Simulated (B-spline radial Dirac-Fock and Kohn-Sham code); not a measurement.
## Core and valence levels of Ds³³⁺

System: darmstadtium as Ds³³⁺, configuration [Xe] 4f14 5d9 (predicted ground configuration); nuclear rms radius 6.0522 fm (A = 282).

The run's input, task.json:

```json
{"items": [{
  "Z": 110,
  "q": 33,
  "cfg": [[1, 0, 2], [2, 0, 2], [2, 1, 6], [3, 0, 2], [3, 1, 6], [3, 2, 10], [4, 0, 2], [4, 1, 6], [4, 2, 10], [4, 3, 14], [5, 0, 2], [5, 1, 6], [5, 2, 9]],
  "A": 282,
  "rrms": 6.0522,
  "do": ["binding"]
}]}
```

Run with: `python xray_run.py task.json out`

Model: relaxed Dirac-Fock hole states (ΔSCF) with Breit and QED corrections and a finite nucleus. Program: a radial finite-basis atomic code. Electron correlation is not included. Energies are counted from the vacuum level. Subshells whose hole state is unreliable or did not converge are left out.

All terms are in eV, carry their sign (relaxation lowers the binding energy) and add up to the binding energy; ⟨r⟩ is the mean radius of the orbital in the initial state.

| subshell | −ε (Koopmans) | relaxation | Breit | QED | binding energy | ⟨r⟩ (bohr) |
| --- | --- | --- | --- | --- | --- | --- |
| K (1s) | 184233.2 | -110.96 | -920.30 | -494.47 | 182707.5 | 0.010 |
| L1 (2s) | 38122.3 | -59.10 | -128.03 | -93.15 | 37842.0 | 0.042 |
| L2 (2p1/2) | 37065.4 | -66.96 | -213.53 | -18.04 | 36766.9 | 0.033 |
| L3 (2p3/2) | 27275.4 | -55.44 | -93.80 | -13.86 | 27112.3 | 0.046 |
| M1 (3s) | 10993.2 | -28.51 | -27.88 | -21.10 | 10915.7 | 0.110 |
| M2 (3p1/2) | 10493.0 | -30.71 | -46.09 | -4.65 | 10411.5 | 0.102 |
| M3 (3p3/2) | 8115.9 | -24.85 | -19.20 | -4.13 | 8067.7 | 0.125 |
| M4 (3d3/2) | 7348.6 | -29.11 | -18.68 | 1.19 | 7302.0 | 0.107 |
| N1 (4s) | 3846.3 | -9.33 | -7.58 | -6.01 | 3823.3 | 0.236 |
| N2 (4p1/2) | 3604.6 | -9.75 | -12.41 | -1.18 | 3581.2 | 0.232 |
| N3 (4p3/2) | 2918.5 | -7.20 | -4.57 | -1.11 | 2905.6 | 0.272 |
| N4 (4d3/2) | 2544.1 | -7.79 | -4.05 | 0.36 | 2532.6 | 0.264 |
| N6 (4f5/2) | 1940.1 | -8.56 | -1.08 | 0.42 | 1930.8 | 0.254 |
| N7 (4f7/2) | 1906.8 | -8.20 | -0.34 | 0.31 | 1898.6 | 0.259 |
| O1 (5s) | 1661.0 | -1.68 | -2.40 | -1.87 | 1655.0 | 0.458 |
| O2 (5p1/2) | 1548.4 | -1.69 | -3.76 | -0.34 | 1542.6 | 0.464 |
| O3 (5p3/2) | 1335.0 | -1.15 | -1.35 | -0.34 | 1332.2 | 0.529 |
| O4,5 (5d) | 1142.2 | -1.04 | -0.83 | 0.07 | 1140.4 | 0.562 |

For the deepest level, K (1s), the Breit terms make up -0.504 % of the binding energy, QED -0.271 % and orbital relaxation -0.061 %.

Spin-orbit splittings: 2p 9654.6 eV, 3p 2343.8 eV, 4p 675.6 eV, 4f 32.27 eV, 5p 210.5 eV.

Going to the tabulated ground configuration of the next ion removes an electron from O4,5 (5d), computed at 1140.4 eV. NIST lists 1125 ± 5 eV as the ionisation energy of this species (theoretical), -15.41 eV from the computed value. Where a p, d or f shell is open in either ion the computed value averages over both j values and all terms, while the table refers to the lowest levels; that difference holds spin-orbit splitting (largest in heavy or highly charged ions), term energies where several electrons share open shells, and correlation, and it can reach 10 % or more.
